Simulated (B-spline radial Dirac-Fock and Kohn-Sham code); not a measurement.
# What relativity does to the binding energies of Pu³⁶⁺

System: Pu³⁶⁺, configuration [Kr] 4d10 4f12.

Both columns are ΔSCF binding energies of the configuration average from a B-spline atomic structure program: non-relativistic Hartree-Fock with a point nucleus, and Dirac-Fock with a finite nucleus and the Coulomb interaction alone, averaged over the two j levels with weights 2j+1.

```csv
shell,Hartree-Fock (eV),Dirac-Fock (eV),shift (eV),shift (%)
1s,106886.4,123843.7,+16957.31,+15.86
2s,19753.2,24471.9,+4718.72,+23.89
2p,19140.5,20787.3,+1646.80,+8.60
3s,5938.5,7178.9,+1240.46,+20.89
3p,5639.4,6130.7,+491.29,+8.71
3d,5088.7,5081.7,-7.03,-0.14
4s,2351.4,2719.8,+368.40,+15.67
4p,2210.4,2360.4,+150.03,+6.79
4d,1950.3,1959.4,+9.09,+0.47
4f,1598.1,1574.9,-23.20,-1.45
```

Relativity binds 1s, 2s, 2p, 3s, 3p, 4s, 4p, 4d more strongly, among those listed most of all 2s in relative terms, and 3d, 4f more weakly, because the contracted s and p shells screen the nucleus better.

Values without a named source are computed, but for edge energies of neutral atoms, which are taken from tables.
